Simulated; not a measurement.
Q: Charge is removed step by step from the 3d down level of neutral germanium, starting from [Ar] 3d(up 5, down 5) 4s2 4p2. Calculated with a radial shooting solver on a logarithmic mesh with Libxc functionals: scalar-relativistic Kohn-Sham, PBE, spin-polarised, spherical densities, finite nucleus; open shells are filled with parallel spins first; Fermi nuclear charge, rms radius 4.0742 fm. At the starting occupation the eigenvalue is -29.009 eV. Estimate the energy to remove one whole electron from this level, the eigenvalue at the end, and how far E(n) bends from a straight line.

A: Delta-SCF 38.048 eV; final eigenvalue -47.700 eV; the deviation from the straight line is -2.340 eV at 0.5 electron removed, the largest on the grid computed. Slater's transition state (half an electron removed) gives 37.905 eV. Integrating minus the eigenvalue over the occupation (Janak's theorem) gives 38.055 eV. In this scalar-relativistic scheme the density is built from large components alone, so the theorem holds only approximately. The mean slope of the eigenvalue, de/dn, is 18.7 eV per electron.

Time and hardware: 5 timed runs behind this needed 0.16 to 0.19 s of wall time each (median 0.18 s), on one thread (processor not recorded).
